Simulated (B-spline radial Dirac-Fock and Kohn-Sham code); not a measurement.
## Compton profile of Fr¹⁰⁺

System: the Fr¹⁰⁺ ion in the configuration [Xe] 4f14 5d9.

Calculated with a radial B-spline solver, using the impulse approximation on configuration-average Dirac-Fock orbitals. pz is in atomic units of momentum; subshell profiles are per electron, for a selection of subshells; open shells are spread over both j values by their weights.

| pz | J total | J 3p3/2 | J 3d3/2 | J 4s1/2 | J 5d5/2 |
| --- | --- | --- | --- | --- | --- |
| 0 | 6.087 | 0.0407 | 0.0262 | 0.127 | 0.164 |
| 0.3 | 6.066 | 0.0407 | 0.0262 | 0.126 | 0.164 |
| 0.4 | 6.049 | 0.0407 | 0.0262 | 0.125 | 0.164 |
| 0.5 | 6.026 | 0.0407 | 0.0262 | 0.124 | 0.164 |
| 0.6 | 5.999 | 0.0407 | 0.0262 | 0.123 | 0.164 |
| 0.8 | 5.925 | 0.0407 | 0.0262 | 0.120 | 0.164 |
| 1 | 5.823 | 0.0407 | 0.0262 | 0.116 | 0.163 |
| 1.2 | 5.691 | 0.0407 | 0.0262 | 0.112 | 0.161 |
| 1.4 | 5.525 | 0.0407 | 0.0262 | 0.107 | 0.157 |
| 1.6 | 5.327 | 0.0407 | 0.0262 | 0.102 | 0.150 |
| 1.8 | 5.101 | 0.0406 | 0.0262 | 0.0959 | 0.142 |
| 2 | 4.853 | 0.0406 | 0.0262 | 0.0899 | 0.131 |
| 2.5 | 4.201 | 0.0405 | 0.0262 | 0.0743 | 0.0980 |
| 3 | 3.611 | 0.0403 | 0.0262 | 0.0593 | 0.0641 |
| 4 | 2.828 | 0.0395 | 0.0262 | 0.0348 | 0.0206 |
| 5 | 2.393 | 0.0382 | 0.0261 | 0.0204 | 0.00756 |
| 7 | 1.719 | 0.0333 | 0.0257 | 0.0131 | 0.00586 |
| 10 | 0.9983 | 0.0226 | 0.0237 | 0.0111 | 0.00238 |
| 15 | 0.4919 | 0.00767 | 0.0171 | 0.00258 | 0.000407 |
| 20 | 0.2796 | 0.00243 | 0.00993 | 0.00127 | 0.000367 |
| 30 | 0.1109 | 0.00169 | 0.00250 | 0.000683 | 0.000126 |
| 40 | 0.05265 | 0.00114 | 0.000597 | 0.000141 | 2.94e-05 |
| 60 | 0.01712 | 0.000273 | 4.67e-05 | 3.94e-05 | 1.98e-06 |
| 100 | 0.003883 | 1.79e-05 | 1.11e-06 | 1.98e-05 | < 1e-6 |

J(0) = 6.087. The 5d5/2 subshell gives the largest part, 15 %.

Mean momentum ⟨p⟩ by subshell (a.u.): 1s1/2 100, 2s1/2 35.7, 2p1/2 46.6, 2p3/2 38.7, 3s1/2 17.9, 3p1/2 21.3, 3p3/2 18.9, 3d3/2 22.7, 3d5/2 22.0, 4s1/2 9.44, 4p1/2 10.6, 4p3/2 9.65, 4d3/2 10.8, 4d5/2 10.5, 4f5/2 11.3, 4f7/2 11.1, 5s1/2 4.50, 5p1/2 4.85, 5p3/2 4.43, 5d3/2 4.51, 5d5/2 4.38.
